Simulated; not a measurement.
# Nudged elastic band run: C₂H₇AlOSn

input.yaml

```yaml
crystal:
  periodic: [false, false, false]
  atoms:
    - { symbol: C, position_ang: [-1.116916, 2.104513, 1.730962] }
    - { symbol: C, position_ang: [-0.888381, 0.787978, 1.731752] }
    - { symbol: O, position_ang: [-0.330105, 0.073063, 0.743805] }
    - { symbol: Al, position_ang: [0.380965, 0.183999, -0.816065] }
    - { symbol: Sn, position_ang: [1.138219, -2.148885, -1.805667] }
    - { symbol: H, position_ang: [-1.581035, 2.570589, 2.601506] }
    - { symbol: H, position_ang: [-0.853767, 2.741342, 0.881516] }
    - { symbol: H, position_ang: [-1.162779, 0.170318, 2.59744] }
    - { symbol: H, position_ang: [0.526263, 1.6072, -1.50801] }
    - { symbol: H, position_ang: [1.81641, -1.997416, -3.376463] }
    - { symbol: H, position_ang: [2.324176, -2.901299, -0.817539] }
    - { symbol: H, position_ang: [-0.17615, -3.246502, -1.929238] }
basis:
  gaussian: { orbitals: def2-SVP }
hamiltonian:
  xc: pbe0
neb:
  order_check: false
  images: 7
  f_tol: 0.03
  max_iterations: 39
  final_atoms:
    - { symbol: C, position_ang: [-1.5900244, 1.29223741, 1.46676383] }
    - { symbol: C, position_ang: [-0.53915597, 1.15205411, 0.66683584] }
    - { symbol: O, position_ang: [0.79344668, 1.02534409, 1.16129221] }
    - { symbol: Al, position_ang: [0.5520333, 0.709377, -0.88189809] }
    - { symbol: Sn, position_ang: [0.66542368, -1.87089386, -1.49431395] }
    - { symbol: H, position_ang: [-2.59159925, 1.36196216, 1.03715006] }
    - { symbol: H, position_ang: [-1.5008354, 1.34211851, 2.55976189] }
    - { symbol: H, position_ang: [0.87877429, 0.66743745, 2.05825144] }
    - { symbol: H, position_ang: [1.33152202, 1.84949399, -1.66208709] }
    - { symbol: H, position_ang: [1.56780979, -2.22812207, -2.91357165] }
    - { symbol: H, position_ang: [1.39648913, -2.78422463, -0.22882001] }
    - { symbol: H, position_ang: [-0.88698388, -2.57188418, -1.73536547] }
  initial_path:
    images:
      - { positions_ang: [[-1.116916, 2.104513, 1.730962], [-0.888381, 0.787978, 1.731752], [-0.330105, 0.073063, 0.743805], [0.380965, 0.183999, -0.816065], [1.138219, -2.148885, -1.805667], [-1.581035, 2.570589, 2.601506], [-0.853767, 2.741342, 0.881516], [-1.162779, 0.170318, 2.59744], [0.526263, 1.6072, -1.50801], [1.81641, -1.997416, -3.376463], [2.324176, -2.901299, -0.817539], [-0.17615, -3.246502, -1.929238]] }
      - { positions_ang: [[-1.08990096, 2.12165614, 1.69953069], [-0.92065065, 0.8239744, 1.78645971], [-0.37938527, 0.03434375, 0.83937131], [0.36527879, 0.15457196, -0.75793164], [1.13594318, -2.14103554, -1.80976692], [-1.55403704, 2.66955987, 2.51863877], [-0.80580219, 2.69690434, 0.82140189], [-1.12449585, 0.05420582, 2.51846401], [0.48238077, 1.57747426, -1.44919707], [1.80164569, -1.91589718, -3.37137368], [2.34047224, -2.88593145, -0.82022332], [-0.17454871, -3.24492635, -1.94137476]] }
      - { positions_ang: [[-1.06288593, 2.13879928, 1.66809939], [-0.95292031, 0.8599708, 1.84116743], [-0.42866554, -0.00437551, 0.93493763], [0.34959259, 0.12514492, -0.69979828], [1.13366735, -2.13318608, -1.81386684], [-1.52703908, 2.76853073, 2.43577153], [-0.75783739, 2.65246667, 0.76128777], [-1.08621269, -0.06190637, 2.43948801], [0.43849855, 1.54774851, -1.39038414], [1.78688138, -1.83437836, -3.36628436], [2.35676848, -2.87056391, -0.82290763], [-0.17294741, -3.2433507, -1.95351152]] }
      - { positions_ang: [[-1.03587089, 2.15594242, 1.63666808], [-0.98518996, 0.89596721, 1.89587514], [-0.47794581, -0.04309476, 1.03050394], [0.33390638, 0.09571787, -0.64166492], [1.13139153, -2.12533662, -1.81796676], [-1.50004113, 2.8675016, 2.3529043], [-0.70987258, 2.60802901, 0.70117366], [-1.04792954, -0.17801855, 2.36051202], [0.39461632, 1.51802277, -1.33157121], [1.77211707, -1.75285953, -3.36119504], [2.37306472, -2.85519636, -0.82559195], [-0.17134612, -3.24177505, -1.96564828]] }
      - { positions_ang: [[-1.00885585, 2.17308557, 1.60523677], [-1.01745961, 0.93196361, 1.95058286], [-0.52722608, -0.08181402, 1.12607026], [0.31822017, 0.06629083, -0.58353155], [1.12911571, -2.11748716, -1.82206668], [-1.47304317, 2.96647246, 2.27003707], [-0.66190777, 2.56359134, 0.64105955], [-1.00964638, -0.29413074, 2.28153603], [0.35073409, 1.48829703, -1.27275828], [1.75735276, -1.67134071, -3.35610572], [2.38936096, -2.83982881, -0.82827626], [-0.16974482, -3.2401994, -1.97778504]] }
      - { positions_ang: [[-1.15414799, 1.95287353, 1.57061854], [-0.8978837, 0.98698623, 1.6296461], [-0.19705789, 0.19497551, 1.13487575], [0.37667346, 0.22706237, -0.65812319], [1.0131927, -2.05583883, -1.7401285], [-1.75268219, 2.56534489, 1.96181532], [-0.87163968, 2.25822314, 1.12073513], [-0.53754122, -0.05373869, 2.22571488], [0.59593108, 1.57859627, -1.37009048], [1.70996702, -1.81053605, -3.2454722], [2.141143, -2.82592777, -0.6784122], [-0.34905459, -3.07312059, -1.91718014]] }
      - { positions_ang: [[-1.29944013, 1.73266149, 1.5360003], [-0.77830779, 1.04200886, 1.30870935], [0.1331103, 0.47176504, 1.14368123], [0.43512674, 0.38783392, -0.73271482], [0.89726969, -1.99419051, -1.65819032], [-2.03232121, 2.16421731, 1.65359357], [-1.08137159, 1.95285493, 1.60041072], [-0.06543605, 0.18665336, 2.16989374], [0.84112806, 1.66889551, -1.46742268], [1.66258128, -1.94973139, -3.13483869], [1.89292505, -2.81202672, -0.52854814], [-0.52836435, -2.90604179, -1.85657525]] }
      - { positions_ang: [[-1.44473226, 1.51244945, 1.50138206], [-0.65873188, 1.09703148, 0.98777259], [0.46327849, 0.74855457, 1.15248672], [0.49358002, 0.54860546, -0.80730646], [0.78134668, -1.93254218, -1.57625213], [-2.31196023, 1.76308974, 1.34537181], [-1.29110349, 1.64748672, 2.08008631], [0.40666912, 0.42704541, 2.11407259], [1.08632504, 1.75919475, -1.56475489], [1.61519553, -2.08892673, -3.02420517], [1.64470709, -2.79812568, -0.37868408], [-0.70767411, -2.73896298, -1.79597036]] }
      - { positions_ang: [[-1.5900244, 1.29223741, 1.46676383], [-0.53915597, 1.15205411, 0.66683584], [0.79344668, 1.02534409, 1.16129221], [0.5520333, 0.709377, -0.88189809], [0.66542368, -1.87089386, -1.49431395], [-2.59159925, 1.36196216, 1.03715006], [-1.5008354, 1.34211851, 2.55976189], [0.87877429, 0.66743745, 2.05825144], [1.33152202, 1.84949399, -1.66208709], [1.56780979, -2.22812207, -2.91357165], [1.39648913, -2.78422463, -0.22882001], [-0.88698388, -2.57188418, -1.73536547]] }
```

Run as:

```bash
$ dft run input.yaml --threads 2 --pin off --max-ram 3072MiB --backend cpu --events-out ev --progress --plain --runs-dir out
```

Output, in part (warnings, iteration lines):

```
NEB end point (image 0): max|allowed force component| = 1.147e-2 eV/Å (the criterion of neb.relax_end_points is 1.000e-2)
NEB end point (image 8): max|allowed force component| = 1.429e-2 eV/Å (the criterion of neb.relax_end_points is 1.000e-2)
NEB iter   1: max|band force component| = 4.193e2 eV/Å  barrier→ = 108.8683 eV  barrier← = 107.3650 eV  Δτ_max = 0.2000 Å  (251 SCF iters)
NEB iter   2: max|band force component| = 9.919e1 eV/Å  barrier→ = 33.9392 eV  barrier← = 32.4359 eV  Δτ_max = 0.2000 Å  (226 SCF iters)
NEB iter   3: max|band force component| = 6.047e1 eV/Å  barrier→ = 22.4932 eV  barrier← = 20.9898 eV  Δτ_max = 0.2000 Å  (237 SCF iters)
NEB iter   4: max|band force component| = 2.930e1 eV/Å  barrier→ = 12.7183 eV  barrier← = 11.2150 eV  Δτ_max = 0.2000 Å  (222 SCF iters)
NEB iter   5: max|band force component| = 1.540e1 eV/Å  barrier→ = 7.1865 eV  barrier← = 5.6832 eV  Δτ_max = 0.1988 Å  (216 SCF iters)
NEB iter   6: max|band force component| = 6.122e0 eV/Å  barrier→ = 3.9368 eV  barrier← = 2.4335 eV  Δτ_max = 0.2000 Å  (219 SCF iters)
NEB iter   7: max|band force component| = 7.141e0 eV/Å  barrier→ = 5.5723 eV  barrier← = 4.0690 eV  Δτ_max = 0.1034 Å  (215 SCF iters)
NEB iter   8: max|band force component| = 3.211e0 eV/Å  barrier→ = 4.2235 eV  barrier← = 2.7202 eV  Δτ_max = 0.1977 Å  (212 SCF iters)
NEB iter   9: max|band force component| = 2.258e0 eV/Å  barrier→ = 3.8962 eV  barrier← = 2.3929 eV  Δτ_max = 0.1975 Å  (215 SCF iters)
NEB iter  10: max|band force component| = 1.288e0 eV/Å  barrier→ = 3.4249 eV  barrier← = 1.9215 eV  Δτ_max = 0.2000 Å  (218 SCF iters)
NEB iter  11: max|band force component| = 1.729e0 eV/Å  barrier→ = 2.9902 eV  barrier← = 1.4869 eV  Δτ_max = 0.1008 Å  (216 SCF iters)
NEB iter  12: max|band force component| = 1.645e0 eV/Å  barrier→ = 2.7041 eV  barrier← = 1.2008 eV  Δτ_max = 0.1011 Å  (212 SCF iters)
NEB iter  13: max|band force component| = 1.082e0 eV/Å  barrier→ = 2.3355 eV  barrier← = 0.8322 eV  Δτ_max = 0.1023 Å  (214 SCF iters)
NEB iter  14: max|band force component| = 8.720e-1 eV/Å  barrier→ = 2.0340 eV  barrier← = 0.5307 eV  Δτ_max = 0.1020 Å  (212 SCF iters)
NEB iter  15: max|band force component| = 1.135e0 eV/Å  barrier→ = 1.8224 eV  barrier← = 0.3191 eV  Δτ_max = 0.1004 Å  (214 SCF iters)
NEB iter  16: max|band force component| = 1.214e0 eV/Å  barrier→ = 1.7143 eV  barrier← = 0.2109 eV  Δτ_max = 0.0501 Å  (209 SCF iters)
NEB iter  17: max|band force component| = 1.118e0 eV/Å  barrier→ = 1.6914 eV  barrier← = 0.1881 eV  Δτ_max = 0.0501 Å  (213 SCF iters)
NEB iter  18: max|band force component| = 9.854e-1 eV/Å  barrier→ = 1.6808 eV  barrier← = 0.1775 eV  Δτ_max = 0.1005 Å  (211 SCF iters)
NEB iter  19: max|band force component| = 7.446e-1 eV/Å  barrier→ = 1.7488 eV  barrier← = 0.2454 eV  Δτ_max = 0.1010 Å  (209 SCF iters)
NEB iter  20: max|band force component| = 1.001e0 eV/Å  barrier→ = 1.8142 eV  barrier← = 0.3108 eV  Δτ_max = 0.0501 Å  (208 SCF iters)
NEB iter  21: max|band force component| = 7.507e-1 eV/Å  barrier→ = 1.8252 eV  barrier← = 0.3219 eV  Δτ_max = 0.0502 Å  (211 SCF iters)
NEB iter  22: max|band force component| = 7.521e-1 eV/Å  barrier→ = 1.8284 eV  barrier← = 0.3251 eV  Δτ_max = 0.0501 Å  (203 SCF iters)
NEB iter  23: max|band force component| = 6.882e-1 eV/Å  barrier→ = 1.8271 eV  barrier← = 0.3237 eV  Δτ_max = 0.1000 Å  (212 SCF iters)
NEB iter  24: max|band force component| = 5.742e-1 eV/Å  barrier→ = 1.7481 eV  barrier← = 0.2448 eV  Δτ_max = 0.2000 Å  (209 SCF iters)
NEB iter  25: max|band force component| = 8.129e-1 eV/Å  barrier→ = 1.5311 eV  barrier← = 0.0277 eV  Δτ_max = 0.1007 Å  (208 SCF iters)
NEB iter  26: max|band force component| = 6.796e-1 eV/Å  barrier→ = 1.5033 eV  barrier← = 0.0000 eV  Δτ_max = 0.1003 Å  (212 SCF iters)
NEB iter  27: max|band force component| = 4.462e-1 eV/Å  barrier→ = 1.4770 eV  barrier← = -0.0263 eV  CI = image 6  Δτ_max = 0.2000 Å  (212 SCF iters)
NEB iter  28: max|band force component| = 4.329e-1 eV/Å  barrier→ = 1.4334 eV  barrier← = -0.0699 eV  CI = image 7  Δτ_max = 0.0999 Å  (217 SCF iters)
NEB iter  29: max|band force component| = 3.699e-1 eV/Å  barrier→ = 1.4504 eV  barrier← = -0.0530 eV  CI = image 7  Δτ_max = 0.1004 Å  (212 SCF iters)
NEB iter  30: max|band force component| = 3.610e-1 eV/Å  barrier→ = 1.4657 eV  barrier← = -0.0376 eV  CI = image 7  Δτ_max = 0.1003 Å  (212 SCF iters)
NEB iter  31: max|band force component| = 3.869e-1 eV/Å  barrier→ = 1.4814 eV  barrier← = -0.0219 eV  CI = image 7  Δτ_max = 0.1006 Å  (201 SCF iters)
NEB iter  32: max|band force component| = 3.214e-1 eV/Å  barrier→ = 1.4928 eV  barrier← = -0.0105 eV  CI = image 7  Δτ_max = 0.1000 Å  (209 SCF iters)
NEB iter  33: max|band force component| = 2.286e-1 eV/Å  barrier→ = 1.4989 eV  barrier← = -0.0045 eV  CI = image 7  Δτ_max = 0.1101 Å  (207 SCF iters)
NEB iter  34: max|band force component| = 1.976e-1 eV/Å  barrier→ = 1.5016 eV  barrier← = -0.0017 eV  CI = image 7  Δτ_max = 0.0892 Å  (209 SCF iters)
NEB iter  35: max|band force component| = 2.253e-1 eV/Å  barrier→ = 1.5030 eV  barrier← = -0.0003 eV  CI = image 7  Δτ_max = 0.0443 Å  (204 SCF iters)
NEB iter  36: max|band force component| = 1.742e-1 eV/Å  barrier→ = 1.5036 eV  barrier← = 0.0002 eV  CI = image 7  Δτ_max = 0.0444 Å  (200 SCF iters)
NEB iter  37: max|band force component| = 1.397e-1 eV/Å  barrier→ = 1.5047 eV  barrier← = 0.0014 eV  CI = image 7  Δτ_max = 0.0444 Å  (211 SCF iters)
NEB iter  38: max|band force component| = 1.096e-1 eV/Å  barrier→ = 1.5067 eV  barrier← = 0.0034 eV  CI = image 7  Δτ_max = 0.0444 Å  (211 SCF iters)
NEB iter  39: max|band force component| = 1.098e-1 eV/Å  barrier→ = 1.5093 eV  barrier← = 0.0059 eV  CI = image 7  Δτ_max = 0.0444 Å  (211 SCF iters)
Error: NEB band did not converge after 39 iterations: max|band force component| = 1.10e-1 eV/Å (threshold 3.0e-2); raise `neb.max_iterations` in a new run, which can start from the last band evaluated (`neb.initial_path`, with `crystal.atoms` and `neb.final_atoms` set to its first and last images), …
```

The run ended unconverged. The band didn't meet its force threshold, so its energies are provisional: the largest band force was still 0.11 eV/Å, and over the last iterations the top stayed at 1.51 eV. Neighbouring images lie up to 2.5 Å apart, so the band is torn or far too coarse. The orbitals stay closed-shell, which can raise the energy where a bond breaks towards radicals; this wasn't checked here.

Final band (atoms are numbered from 1 in the order of the input):

```
image  path coordinate (Å)  energy (eV)  C2–H8 (Å)  C2–Al4 (Å)  O3–H8 (Å)
    0                 0.00         0.00       1.10        2.91       2.03
    1                 2.49         0.01       1.10        2.92       2.04
    2                 4.99         0.00       1.10        2.89       2.05
    3                 7.48         0.12       1.10        2.30       2.05
    4                 9.96         0.17       1.10        2.59       2.05
    5                12.44         0.01       1.10        2.89       2.05
    6                14.89         1.35       1.92        1.97       0.97
    7                17.35         1.51       2.00        1.96       0.97
    8                18.25         1.50       2.04        1.95       0.97
```

Run time: 19 min on 2 threads of Arm Neoverse V2 (shared host), peak memory 0.33 GiB.
